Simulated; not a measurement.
`C=N[SiH2]O[SiH3]` + HBr → `[SiH3]O[SiH2]Br` + `C=N` at 400 K and 1 bar (ligand exchange at the Si–N bond).

Calculated with an electronic-structure code (gas phase, PBE0-D4/def2-TZVP geometries, no zero-point term in ΔE). CCSD(T)/CBS adds triple-zeta CCSD(T) − MP2 to the extrapolated MP2 energy (def2 sets, frozen cores). This one scheme is used for every species. For Br outer-core shells are correlated without core-valence functions, which leaves a few kJ/mol of doubt a bond. Scalar relativity is left out up to krypton. One conformer a species, not always the lowest.

| species | CCSD(T)/CBS energy (Eh) | H − E (kJ/mol) | S (J/(mol·K)) |
| --- | --- | --- | --- |
| `C=N[SiH2]O[SiH3]` | -750.37116 | 242.7 | 424.6 |
| HBr | -2573.91920 | 27.6 | 207.2 |
| `[SiH3]O[SiH2]Br` | -3229.78766 | 159.7 | 408.9 |
| `C=N` | -94.52360 | 119.4 | 238.9 |

H − E and S are ideal-gas, rigid-rotor, harmonic terms from PBE0-D4/def2-TZVP, for one conformer and one mirror image of each species. 1 Eh = 2625.50 kJ/mol, R = 8.31446 J/(mol·K).

Question: By hand: ΔE, ΔH, ΔS and ΔG.

Answer: ΔE = (-3229.78766) + (-94.52360) − (-750.37116) − (-2573.91920) = -0.02090 Eh = -54.9 kJ/mol. Δ(H − E) = 159.7 + 119.4 − 242.7 − 27.6 = 8.8, so ΔH = -46.1 kJ/mol. ΔS = 408.9 + 238.9 − 424.6 − 207.2 = 16.0 J/(mol·K). ΔG = -46.1 − 400 × (16.0)/1000 = -52.5 kJ/mol.

Question: By hand: the equilibrium constant, and the temperature at which ΔG would vanish if ΔH and ΔS stayed fixed.

Answer: log₁₀ K = −ΔG/(RT ln 10) = 6.9. ΔH and −TΔS have one sign here, so there is no such temperature.

ΔH outweighs TΔS. A doubt of 5 kJ/mol in ΔE shifts log₁₀ K by 0.7 here. Other conformers and mirror images would add mixing entropy, several J/(mol·K) or more a flexible species. Modes under 60 cm⁻¹, often nearly free rotors, make the harmonic entropy too high. These are equilibria of isolated gas molecules and say nothing of rates. Largest T1 diagnostic: 0.013 (customary marks: 0.02 for closed shells, 0.045 for open ones).

Wall-clock times of runs on species here (2 to 12 atoms): PBE0-D4/def2-TZVP relaxation (4 runs), 2.5 s to 3.2 min each on 2 to 4 threads, plus one NVIDIA H100 GPU for one of the runs; PBE0-D4/def2-TZVP vibrational analysis (4 runs), 3.5 s to 1.8 min each on 2 to 4 threads, plus one NVIDIA H100 GPU for one of the runs. They ran on AMD EPYC 7R13 or Arm Neoverse V1 (where recorded). Some hosts and some GPUs were shared, and the program was a development build.
